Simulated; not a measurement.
Reactions of `[CH3][Y]([NH2])[F]`.

Program: an electronic-structure code. Geometries: PBE0-D4/def2-TZVP. ΔE: electronic, gas phase. CCSD(T)/CBS is the MP2 limit (def2-TZVPP, def2-QZVPP) plus CCSD(T) − MP2 in def2-TZVPP, frozen cores. This one scheme is used for every species. DFT in def2-TZVPP. def2 core potentials past Kr. For Br, In, Na, Sn, Y outer-core shells are correlated without core-valence functions, which leaves a few kJ/mol of doubt a bond. Scalar relativity is left out up to krypton. Each species was taken in one conformer, which may not be the lowest.

| reaction | MP2/CBS(def2) (eV) | PBE0-D4 (eV) | ωB97X-V (eV) | CCSD(T)/CBS(def2) (eV) |
| --- | --- | --- | --- | --- |
| `[CH3][Y]([NH2])[F]` + `CC1=C(O)C1` → `[CH3][Y]([CH3])[F]` + `NC1=C(O)C1` | 1.67 | 1.50 | 1.59 | 1.63 |
| `[CH3][Y]([NH2])[F]` + `[OH][AlH][Cl]` → `[NH2][Y]([OH])[F]` + `[CH3][AlH][Cl]` | -0.65 | -0.65 | -0.66 | -0.62 |
| `[CH3][Y]([NH2])[F]` + `CO[SiH](N)Cl` → `[NH2][Y]([NH2])[F]` + `CO[SiH](C)Cl` | -0.66 | -0.66 | -0.65 | -0.64 |
| `[CH3][Y]([NH2])[F]` + `C[Si@H]1C[C@H]1Cl` → `[CH3][Y]([CH3])[NH2]` + `F[Si@H]1C[C@@H]1Cl` | 1.51 | 1.53 | 1.53 | 1.47 |
| `[CH3][Y]([NH2])[F]` + `COBCl` → `C[O][Y]([CH3])[F]` + `NBCl` | -0.76 | -0.75 | -0.74 | -0.73 |
| `[CH3][Y]([NH2])[F]` + `N[Si](F)(F)[SiH3]` → `[CH3][Y]([NH2])[NH2]` + `F[Si](F)(F)[SiH3]` | 0.53 | 0.60 | 0.62 | 0.52 |
| `[CH3][Y]([NH2])[F]` + `[OH][SnH]1[CH2][S]1` → `[CH3][Y]([OH])[F]` + `[NH2][SnH]1[CH2][S]1` | -0.63 | -0.58 | -0.60 | -0.59 |
| `[CH3][Y]([NH2])[F]` + `[NH2][In]([F])[Br]` → `[NH2][Y]([F])[F]` + `[CH3][In]([NH2])[Br]` | -2.10 | -2.02 | -2.02 | -2.01 |
| `[CH3][Y]([NH2])[F]` + `[Na][Cl]` → `[CH3][Y]([F])[Cl]` + `[NH2][Na]` | 0.89 | 0.96 | 0.97 | 0.90 |
| `[CH3][Y]([NH2])[F]` + `C[N](C)[Sn]([F])([F])[F]` → `C[N](C)[Y]([NH2])[F]` + `[CH3][Sn]([F])([F])[F]` | -1.34 | -1.35 | -1.30 | -1.29 |

Largest T1 diagnostic: 0.014, for `[OH][SnH]1[CH2][S]1`.

Wall-clock times of runs on species here (2 to 14 atoms): PBE0-D4/def2-TZVPP single point (31 runs), 0.4 to 10 s each on 2 to 4 threads, plus one NVIDIA H100 GPU for 2 of the runs; CCSD(T)/def2-TZVPP single point (31 runs), 0.55 s to 3.8 min each on 2 to 4 threads, plus one NVIDIA H100 GPU for 4 of the runs. They ran on various AMD EPYC, Arm Neoverse and Intel Xeon processors (where recorded). Some hosts and some GPUs were shared, so the times are rough. The program was a development build.
